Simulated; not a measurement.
Results of a calculation; reference values are marked as such.
Correlation energies from several functionals, in hartree. Species: Po+ [Hg] 6p3; Xe3+ [Kr] 4d10 5s2 5p3; Al10+ [He] 2s1; Lu3+ [Xe] 4f14; Cu+ [Ar] 3d10. Level of theory: non-relativistic Kohn-Sham, LDA (Slater exchange, Perdew-Wang correlation), spin-polarised, spherical densities, point nucleus (a radial shooting solver on a logarithmic mesh with Libxc functionals). Every spin shell is full or empty, so the densities are truly spherical. Functionals are evaluated on that one density, not self-consistently.

functional,Po+,Xe3+,Al10+,Lu3+,Cu+
PW92,-8.6983,-5.0069,-0.26099,-7.1115,-2.5134
VWN5,-8.7338,-5.0291,-0.26204,-7.1415,-2.5254
PZ,-8.7046,-5.0037,-0.26048,-7.1153,-2.5089
PBE,-5.1294,-2.7857,-0.058374,-4.1279,-1.3253
PBEsol,-5.7397,-3.1525,-0.076475,-4.6312,-1.5183
PW91,-5.5028,-3.0152,-0.076802,-4.4384,-1.4392
revTPSS,-5.1677,-2.8172,-0.058830,-4.1622,-1.3494
SCAN,-5.1609,-2.7845,-0.059642,-4.1797,-1.3411
r2SCAN,-5.1792,-2.8023,-0.059766,-4.1960,-1.3479
B95,-6.3716,-3.4286,-0.093593,-5.1370,-1.5846

Cost: 5 timed runs behind this needed 0.11 to 0.42 s of wall time each (median 0.34 s), on one thread (processor not recorded).
